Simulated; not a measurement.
Q: Spin polarisation of the 3d3 shell in V. Start: [Ar] 3d(up 1.5, down 1.5) 4s2; electrons of 3d are moved from spin down to spin up, other shells keep equal spins. Calculated with a radial shooting solver on a logarithmic mesh with Libxc functionals: non-relativistic Kohn-Sham, TPSS, spin-polarised, spherical densities, point nucleus; meta-GGA in the generalised Kohn-Sham scheme. Estimate the energy gained and the exchange splitting at a moment of 3 Bohr magnetons.

A: At moment 3 the spin-polarisation energy is -1.986 eV and the 3d exchange splitting 2.645 eV, that is 0.882 eV per Bohr magneton; E = -I m^2/4 would give I = 0.883 eV.

Run times: of two timed runs behind this, the shorter took 0.14 s of wall time and the longer 0.15 s, on one thread (processor not recorded).
